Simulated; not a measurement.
Results of a calculation; reference values are marked as such.
P III, configuration [Ne] 3s2 3p1. Code: a radial shooting solver on a logarithmic mesh with Libxc functionals. Model: non-relativistic Kohn-Sham, TPSS, spin-unpolarised, spherical densities, point nucleus; meta-GGA in the generalised Kohn-Sham scheme.

Normalised radial functions P(r) = r R(r), r in bohr:

```
   r/bohr * 1s, o 2s, + 3s (the largest magnitude, 2.79, reaches the edge; | marks zero, & curves that meet)
 0.006078                             |+o   *
 0.007726                             |+o     *
 0.009901                             |+ o     *
  0.01259                             |+ o       *
    0.016                             |+  o         *
  0.02034                             |+  o           *
  0.02586                             | +  o             *
  0.03287                             | +   o               *
  0.04179                             | +   o                 *
  0.05312                             | +   o                   *
  0.06808                             | +   o                    *
  0.08654                             | +  o                    *
     0.11                             |+ o                    *
   0.1399                             &                   *
   0.1778                         o  +|             *
    0.226                     o    +  |        *
   0.2873                  o      +   |    *
   0.3653               o         +   | *
   0.4681               o          +  |*
    0.595                 o          +*
   0.7564                     o       * +
   0.9616                        o    *    +
    1.222                           o *      +
    1.554                            o*       +
    1.976                             &      +
    2.511                             &    +
    3.218                             & +
    4.091                             &+
    5.201                             &
    6.612                             &
```

1s: eigenvalue -2109.8 eV, 0 radial nodes, <r> = 0.104 bohr, 90 % of the charge inside 0.185 bohr. 2s: eigenvalue -198.27 eV, 1 radial node at r = 0.142 bohr, <r> = 0.520 bohr, 90 % of the charge inside 0.815 bohr. 3s: eigenvalue -34.048 eV, 2 radial nodes at r = 0.139, 0.653 bohr, <r> = 1.75 bohr, 90 % of the charge inside 2.60 bohr.

The run behind this took 0.1 s of wall time on one thread (processor not recorded).
